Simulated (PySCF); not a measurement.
Se(Cl)(SeH) (ClHSe2), SMILES Cl[Se][SeH]. Heavy atoms are numbered as in [Se:1]([Cl:2])[SeH:3]. Hydrogens are named by the atom that carries them.

The structure is a stationary point at r2SCAN-D4/def2-SVP. Other conformers were not sampled.

The numbers are results of PySCF with M06-2X/def2-TZVPD, not measurements.

Mulliken values depend strongly on the basis, most of all with diffuse functions as here. ESP charges are fitted to the potential on shells at 1.4 to 2.0 van der Waals radii. Atomic charges (e), one atom of each kind:

```csv
atom,IAO,ESP fit,Mulliken,meta-Löwdin
Se1,0.19,0.06,0.13,0.19
Cl2,-0.25,-0.14,-0.21,-0.25
Se3 (SeH),0.01,-0.04,-0.12,0.00
H on Se3,0.06,0.12,0.20,0.06
```
